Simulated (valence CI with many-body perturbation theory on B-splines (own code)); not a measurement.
**E1 line list for Pa LXXVIII**

Computed by relativistic CI+MBPT: four valence electrons over a frozen Dirac-Fock core [Ne], radial functions for each j: 11 s, 11 p, 9 d, 7 f, 5 g, 2 h, 1 i, with the one-electron correlation potential Σ1, the two-electron term Σ2, the three-electron term Σ3, Breit, model QED; selected CI, second order for the rest (own B-spline code, finite nucleus).

The last digits are not significant, and no measured levels were compared; by estimate large intervals hold to a few tenths of a per cent, small ones and those within an open d or f shell to about a per cent.

Lines 201 to 250 of 275 in falling wavelength, among levels below 2866.4 eV, chosen from the strongest by gf and those to the six lowest levels. Wavelengths and rates use the calculated energies. Electric multipoles are in the length gauge, E1 and E2 with the static RPA response of the core. Weak lines are less certain than strong ones. Lines between different terms over intervals too small for the method are left out, as are lines whose strength nearly cancels. The highest levels of a list are the least certain.

Levels are named by their leading jj configuration (3d3/2^4 stands for four electrons in 3d with j = 3/2), which in mixed levels can hold well under half, so a name can repeat and another be missing. Letters in brackets count levels of one name in rising energy.

| λ vac (Å) | Upper | Lower | A (s⁻¹) | S (a.u.) with core polarisation | S without |
| --- | --- | --- | --- | --- | --- |
| 9.381 | (3s^2 3p3/2 3d3/2) J=0 | (3s^2 3p1/2 3p3/2) J=1 | 2.19e+13 | 8.91e-03 | 9.02e-03 |
| 9.375 | (3s^2 3p3/2 3d3/2) J=2 | (3s^2 3p1/2 3p3/2) J=1 | 9.05e+12 | 1.84e-02 | 1.86e-02 |
| 9.363 | (3s^2 3p1/2 3d3/2) J=1 | (3s^2 3p1/2^2) J=0 | 3.14e+13 | 3.82e-02 | 3.86e-02 |
| 9.352 | (3s^2 3d3/2 3d5/2) J=1 | (3s^2 3p1/2 3d5/2) J=2 | 2.57e+13 | 3.11e-02 | 3.14e-02 |
| 9.346 | (3s 3p1/2 3d3/2^2) J=1 [b] | (3s 3p1/2^2 3d3/2) J=1 | 1.52e+13 | 1.84e-02 | 1.86e-02 |
| 9.322 | (3s 3p1/2 3d3/2^2) J=2 [c] | (3s 3p1/2^2 3d3/2) J=1 | 5.14e+12 | 1.03e-02 | 1.04e-02 |
| 9.234 | (3s 3p1/2 3p3/2 3d3/2) J=2 [d] | (3s 3p1/2^2 3p3/2) J=2 | 4.84e+12 | 9.41e-03 | 9.53e-03 |
| 9.209 | (3s 3p1/2 3p3/2 3d3/2) J=1 [d] | (3s 3p1/2^2 3p3/2) J=2 | 1.71e+11 | 1.97e-04 | 2.00e-04 |
| 9.181 | (3s^2 3d3/2^2) J=2 | (3s^2 3p1/2 3d3/2) J=2 | 1.38e+13 | 2.63e-02 | 2.66e-02 |
| 9.084 | (3s^2 3d3/2^2) J=2 | (3s 3p1/2^2 3p3/2) J=1 | 1.22e+09 | 2.26e-06 | 2.27e-06 |
| 8.880 | (3s^2 3d3/2^2) J=2 | (3s 3p1/2^2 3p3/2) J=2 | 2.00e+11 | 3.45e-04 | 3.49e-04 |
| 8.871 | (3s^2 3d3/2^2) J=0 | (3s 3p1/2^2 3p3/2) J=1 | 3.19e+11 | 1.10e-04 | 1.11e-04 |
| 8.681 | (3s 3p1/2 3p3/2 3d5/2) J=2 [a] | (3s^2 3p1/2 3d3/2) J=2 | 1.29e+10 | 2.08e-05 | 2.10e-05 |
| 8.610 | (3s 3p1/2 3p3/2 3d5/2) J=3 [a] | (3s^2 3p1/2 3d3/2) J=2 | 1.56e+09 | 3.45e-06 | 3.49e-06 |
| 8.594 | (3s 3p1/2 3p3/2 3d5/2) J=2 [a] | (3s 3p1/2^2 3p3/2) J=1 | 4.51e+10 | 7.07e-05 | 7.15e-05 |
| 8.528 | (3s 3p1/2 3p3/2 3d5/2) J=3 [b] | (3s^2 3p1/2 3d3/2) J=2 | 1.93e+09 | 4.13e-06 | 4.18e-06 |
| 8.514 | (3s 3p1/2 3p3/2 3d5/2) J=1 [a] | (3s^2 3p1/2 3d3/2) J=2 | 5.48e+10 | 5.01e-05 | 5.07e-05 |
| 8.470 | (3s 3p1/2 3p3/2 3d5/2) J=2 [b] | (3s^2 3p1/2 3d3/2) J=2 | 2.84e+11 | 4.25e-04 | 4.30e-04 |
| 8.431 | (3s 3p1/2 3p3/2 3d5/2) J=1 [a] | (3s 3p1/2^2 3p3/2) J=1 | 3.31e+11 | 2.94e-04 | 2.98e-04 |
| 8.420 | (3s 3p1/2 3p3/2 3d5/2) J=3 [c] | (3s^2 3p1/2 3d3/2) J=2 | 7.87e+09 | 1.62e-05 | 1.64e-05 |
| 8.412 | (3s 3p1/2 3p3/2 3d5/2) J=2 [a] | (3s 3p1/2^2 3p3/2) J=2 | 2.13e+11 | 3.13e-04 | 3.17e-04 |
| 8.387 | (3s 3p1/2 3p3/2 3d5/2) J=2 [b] | (3s 3p1/2^2 3p3/2) J=1 | 1.57e+11 | 2.29e-04 | 2.32e-04 |
| 8.381 | (3s 3p1/2 3p3/2 3d5/2) J=1 [b] | (3s^2 3p1/2 3d3/2) J=2 | 8.28e+07 | 7.22e-08 | 7.41e-08 |
| 8.345 | (3s 3p1/2 3p3/2 3d5/2) J=3 [a] | (3s 3p1/2^2 3p3/2) J=2 | 1.25e+11 | 2.50e-04 | 2.54e-04 |
| 8.311 | (3s^2 3p3/2 3d5/2) J=2 | (3s^2 3p1/2 3p3/2) J=2 | 8.85e+10 | 1.25e-04 | 1.27e-04 |
| 8.300 | (3s 3p1/2 3p3/2 3d5/2) J=1 [b] | (3s 3p1/2^2 3p3/2) J=1 | 6.66e+10 | 5.64e-05 | 5.71e-05 |
| 8.290 | (3s 3p1/2 3p3/2 3d5/2) J=1 [c] | (3s^2 3p1/2 3d3/2) J=2 | 9.85e+09 | 8.31e-06 | 8.40e-06 |
| 8.287 | (3s 3p1/2 3p3/2 3d5/2) J=2 [c] | (3s^2 3p1/2 3d3/2) J=2 | 7.92e+09 | 1.11e-05 | 1.13e-05 |
| 8.285 | (3s 3p1/2 3p3/2 3d5/2) J=3 [d] | (3s^2 3p1/2 3d3/2) J=2 | 1.35e+08 | 2.65e-07 | 2.71e-07 |
| 8.268 | (3s 3p1/2 3p3/2 3d5/2) J=3 [b] | (3s 3p1/2^2 3p3/2) J=2 | 1.39e+10 | 2.72e-05 | 2.75e-05 |
| 8.255 | (3s 3p1/2 3p3/2 3d5/2) J=1 [a] | (3s 3p1/2^2 3p3/2) J=2 | 7.49e+09 | 6.24e-06 | 6.32e-06 |
| 8.248 | (3s^2 3p3/2 3d5/2) J=2 | (3s^2 3p1/2 3p3/2) J=1 | 1.63e+09 | 2.26e-06 | 2.29e-06 |
| 8.213 | (3s 3p1/2 3p3/2 3d5/2) J=2 [d] | (3s^2 3p1/2 3d3/2) J=2 | 2.93e+09 | 4.00e-06 | 4.06e-06 |
| 8.213 | (3s 3p1/2 3p3/2 3d5/2) J=2 [b] | (3s 3p1/2^2 3p3/2) J=2 | 2.62e+11 | 3.58e-04 | 3.62e-04 |
| 8.211 | (3s 3p1/2 3p3/2 3d5/2) J=1 [c] | (3s 3p1/2^2 3p3/2) J=1 | 1.42e+10 | 1.16e-05 | 1.18e-05 |
| 8.208 | (3s 3p1/2 3p3/2 3d5/2) J=2 [c] | (3s 3p1/2^2 3p3/2) J=1 | 9.08e+10 | 1.24e-04 | 1.25e-04 |
| 8.193 | (3s 3p1/2 3p3/2 3d5/2) J=0 | (3s 3p1/2^2 3p3/2) J=1 | 1.08e+12 | 2.94e-04 | 2.98e-04 |
| 8.170 | (3s^2 3p3/2 3d5/2) J=3 | (3s^2 3p1/2 3p3/2) J=2 | 3.93e+08 | 7.40e-07 | 7.43e-07 |
| 8.166 | (3s 3p1/2 3p3/2 3d5/2) J=3 [c] | (3s 3p1/2^2 3p3/2) J=2 | 3.14e+11 | 5.91e-04 | 5.98e-04 |
| 8.135 | (3s 3p1/2 3p3/2 3d5/2) J=2 [d] | (3s 3p1/2^2 3p3/2) J=1 | 8.29e+10 | 1.10e-04 | 1.11e-04 |
| 8.130 | (3s 3p1/2 3p3/2 3d5/2) J=1 [b] | (3s 3p1/2^2 3p3/2) J=2 | 1.40e+11 | 1.12e-04 | 1.13e-04 |
| 8.092 | (3s^2 3p3/2 3d5/2) J=1 | (3s^2 3p1/2 3p3/2) J=2 | 1.34e+11 | 1.05e-04 | 1.07e-04 |
| 8.044 | (3s 3p1/2 3p3/2 3d5/2) J=1 [c] | (3s 3p1/2^2 3p3/2) J=2 | 1.60e+10 | 1.23e-05 | 1.25e-05 |
| 8.041 | (3s 3p1/2 3p3/2 3d5/2) J=2 [c] | (3s 3p1/2^2 3p3/2) J=2 | 3.22e+10 | 4.13e-05 | 4.18e-05 |
| 8.039 | (3s 3p1/2 3p3/2 3d5/2) J=3 [d] | (3s 3p1/2^2 3p3/2) J=2 | 6.61e+08 | 1.19e-06 | 1.20e-06 |
| 8.033 | (3s^2 3p3/2 3d5/2) J=1 | (3s^2 3p1/2 3p3/2) J=1 | 9.33e+09 | 7.16e-06 | 7.25e-06 |
| 8.025 | (3s^2 3d3/2 3d5/2) J=3 | (3s^2 3p1/2 3d3/2) J=2 | 2.00e+08 | 3.58e-07 | 3.59e-07 |
| 7.971 | (3s 3p1/2 3p3/2 3d5/2) J=2 [d] | (3s 3p1/2^2 3p3/2) J=2 | 1.50e+11 | 1.87e-04 | 1.90e-04 |
| 7.960 | (3s^2 3d3/2 3d5/2) J=2 | (3s^2 3p1/2 3d3/2) J=2 | 2.86e+10 | 3.55e-05 | 3.60e-05 |
| 7.931 | (3s^2 3d3/2 3d5/2) J=1 | (3s^2 3p1/2 3d3/2) J=2 | 2.85e+09 | 2.11e-06 | 2.13e-06 |

The run behind this took 3.7 min on one thread of Arm Neoverse V1. The host was shared, so the time is rough.
